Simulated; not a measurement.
Results of a calculation; reference values are marked as such.
Ionisation ladder of rhodium, from Rh to Rh21+. Each ion is in the ground configuration listed by NIST, and IE = E(next ion) - E(this ion). Code: a radial shooting solver on a logarithmic mesh with Libxc functionals. Model: non-relativistic Kohn-Sham, PBE, spin-polarised, spherical densities, point nucleus; open shells are filled with parallel spins first (spin-orbit coupling, left out, can overturn this in heavy ions); relativity is left out, which matters for an element this heavy.

[
 {"species": "Rh", "configuration": "[Kr] 4d8 5s1", "E (hartree)": "-4687.64327", "IE, Delta-SCF (eV)": "7.332", "-e(HOMO) (eV)": "4.366", "HOMO": "5s up", "<r> HOMO (bohr)": "3.39", "IE, NIST (eV)": "7.459", "kind": "exp.", "error (eV)": "-0.127"},
 {"species": "Rh+", "configuration": "[Kr] 4d8", "E (hartree)": "-4687.37383", "IE, Delta-SCF (eV)": "18.798", "-e(HOMO) (eV)": "13.052", "HOMO": "4d down", "<r> HOMO (bohr)": "1.54", "IE, NIST (eV)": "18.080", "kind": "semi-emp.", "error (eV)": "+0.718"},
 {"species": "Rh2+", "configuration": "[Kr] 4d7", "E (hartree)": "-4686.68301", "IE, Delta-SCF (eV)": "31.338", "-e(HOMO) (eV)": "24.825", "HOMO": "4d down", "<r> HOMO (bohr)": "1.44", "IE, NIST (eV)": "31.060", "kind": "semi-emp.", "error (eV)": "+0.278"},
 {"species": "Rh3+", "configuration": "[Kr] 4d6", "E (hartree)": "-4685.53135", "IE, Delta-SCF (eV)": "45.160", "-e(HOMO) (eV)": "38.063", "HOMO": "4d down", "<r> HOMO (bohr)": "1.37", "IE, NIST (eV)": "42", "kind": "theory", "error (eV)": "+3.160"},
 {"species": "Rh4+", "configuration": "[Kr] 4d5", "E (hartree)": "-4683.87176", "IE, Delta-SCF (eV)": "64.937", "-e(HOMO) (eV)": "56.927", "HOMO": "4d up", "<r> HOMO (bohr)": "1.29", "IE, NIST (eV)": "63", "kind": "theory", "error (eV)": "+1.937"},
 {"species": "Rh5+", "configuration": "[Kr] 4d4", "E (hartree)": "-4681.48536", "IE, Delta-SCF (eV)": "81.574", "-e(HOMO) (eV)": "73.106", "HOMO": "4d up", "<r> HOMO (bohr)": "1.24", "IE, NIST (eV)": "80", "kind": "theory", "error (eV)": "+1.574"},
 {"species": "Rh6+", "configuration": "[Kr] 4d3", "E (hartree)": "-4678.48758", "IE, Delta-SCF (eV)": "99.057", "-e(HOMO) (eV)": "90.182", "HOMO": "4d up", "<r> HOMO (bohr)": "1.20", "IE, NIST (eV)": "97", "kind": "theory", "error (eV)": "+2.057"},
 {"species": "Rh7+", "configuration": "[Kr] 4d2", "E (hartree)": "-4674.84730", "IE, Delta-SCF (eV)": "117.30", "-e(HOMO) (eV)": "108.06", "HOMO": "4d up", "<r> HOMO (bohr)": "1.16", "IE, NIST (eV)": "115", "kind": "theory", "error (eV)": "+2.2"},
 {"species": "Rh8+", "configuration": "[Kr] 4d1", "E (hartree)": "-4670.53674", "IE, Delta-SCF (eV)": "136.20", "-e(HOMO) (eV)": "126.65", "HOMO": "4d up", "<r> HOMO (bohr)": "1.13", "IE, NIST (eV)": "135", "kind": "theory", "error (eV)": "+1.2"},
 {"species": "Rh9+", "configuration": "[Kr]", "E (hartree)": "-4665.53136", "IE, Delta-SCF (eV)": "207.50", "-e(HOMO) (eV)": "196.74", "HOMO": "4p", "<r> HOMO (bohr)": "0.989", "IE, NIST (eV)": "207.51", "kind": "semi-emp.", "error (eV)": "0.0"},
 {"species": "Rh10+", "configuration": "[Ar] 3d10 4s2 4p5", "E (hartree)": "-4657.90584", "IE, Delta-SCF (eV)": "229.16", "-e(HOMO) (eV)": "218.30", "HOMO": "4p down", "<r> HOMO (bohr)": "0.973", "IE, NIST (eV)": "228", "kind": "theory", "error (eV)": "+1.2"},
 {"species": "Rh11+", "configuration": "[Ar] 3d10 4s2 4p4", "E (hartree)": "-4649.48454", "IE, Delta-SCF (eV)": "250.87", "-e(HOMO) (eV)": "240.02", "HOMO": "4p down", "<r> HOMO (bohr)": "0.958", "IE, NIST (eV)": "252", "kind": "theory", "error (eV)": "-1.2"},
 {"species": "Rh12+", "configuration": "[Ar] 3d10 4s2 4p3", "E (hartree)": "-4640.26532", "IE, Delta-SCF (eV)": "279.81", "-e(HOMO) (eV)": "268.20", "HOMO": "4p up", "<r> HOMO (bohr)": "0.941", "IE, NIST (eV)": "277", "kind": "theory", "error (eV)": "+2.8"},
 {"species": "Rh13+", "configuration": "[Ar] 3d10 4s2 4p2", "E (hartree)": "-4629.98267", "IE, Delta-SCF (eV)": "303.09", "-e(HOMO) (eV)": "291.43", "HOMO": "4p up", "<r> HOMO (bohr)": "0.927", "IE, NIST (eV)": "306", "kind": "theory", "error (eV)": "-2.9"},
 {"species": "Rh14+", "configuration": "[Ar] 3d10 4s2 4p1", "E (hartree)": "-4618.84437", "IE, Delta-SCF (eV)": "326.33", "-e(HOMO) (eV)": "314.74", "HOMO": "4p up", "<r> HOMO (bohr)": "0.914", "IE, NIST (eV)": "331.6", "kind": "semi-emp.", "error (eV)": "-5.3"},
 {"species": "Rh15+", "configuration": "[Ar] 3d10 4s2", "E (hartree)": "-4606.85202", "IE, Delta-SCF (eV)": "382.44", "-e(HOMO) (eV)": "370.50", "HOMO": "4s", "<r> HOMO (bohr)": "0.876", "IE, NIST (eV)": "389.3", "kind": "theory", "error (eV)": "-6.9"},
 {"species": "Rh16+", "configuration": "[Ar] 3d10 4s1", "E (hartree)": "-4592.79754", "IE, Delta-SCF (eV)": "409.70", "-e(HOMO) (eV)": "397.51", "HOMO": "4s up", "<r> HOMO (bohr)": "0.865", "IE, NIST (eV)": "416.0", "kind": "semi-emp.", "error (eV)": "-6.3"},
 {"species": "Rh17+", "configuration": "[Ar] 3d10", "E (hartree)": "-4577.74143", "IE, Delta-SCF (eV)": "743.20", "-e(HOMO) (eV)": "714.28", "HOMO": "3d", "<r> HOMO (bohr)": "0.360", "IE, NIST (eV)": "739", "kind": "theory", "error (eV)": "+4.2"},
 {"species": "Rh18+", "configuration": "[Ar] 3d9", "E (hartree)": "-4550.42937", "IE, Delta-SCF (eV)": "801.96", "-e(HOMO) (eV)": "772.35", "HOMO": "3d down", "<r> HOMO (bohr)": "0.354", "IE, NIST (eV)": "794", "kind": "theory", "error (eV)": "+8.0"},
 {"species": "Rh19+", "configuration": "[Ar] 3d8", "E (hartree)": "-4520.95775", "IE, Delta-SCF (eV)": "862.06", "-e(HOMO) (eV)": "831.80", "HOMO": "3d down", "<r> HOMO (bohr)": "0.348", "IE, NIST (eV)": "857", "kind": "theory", "error (eV)": "+5.1"},
 {"species": "Rh20+", "configuration": "[Ar] 3d7", "E (hartree)": "-4489.27776", "IE, Delta-SCF (eV)": "923.38", "-e(HOMO) (eV)": "892.52", "HOMO": "3d down", "<r> HOMO (bohr)": "0.343", "IE, NIST (eV)": "921", "kind": "theory", "error (eV)": "+2.4"},
 {"species": "Rh21+", "configuration": "[Ar] 3d6", "E (hartree)": "-4455.34412", "IE, Delta-SCF (eV)": "985.81", "-e(HOMO) (eV)": "954.43", "HOMO": "3d down", "<r> HOMO (bohr)": "0.338", "IE, NIST (eV)": "984", "kind": "theory", "error (eV)": "+1.8"}
]

Reference values: NIST Atomic Spectra Database (exp. = measured, semi-emp. = semi-empirical, theory = theoretical value adopted there). The ionisation energy per charge of the ion left behind rises most, in proportion, at Rh17+ ([Ar] 3d10), from 24.100 to 41.289 eV. Against the entries that are not theoretical the mean signed error is 0.0 % and the largest +4.0 %. Relativity is left out here, which matters for elements this heavy. Open shells are spherical and high-spin; term and fine-structure splittings are not resolved.

Time and hardware: 23 timed runs behind this took 0.11 to 3.5 s of wall time each (median 0.15 s), on one thread (processor not recorded).
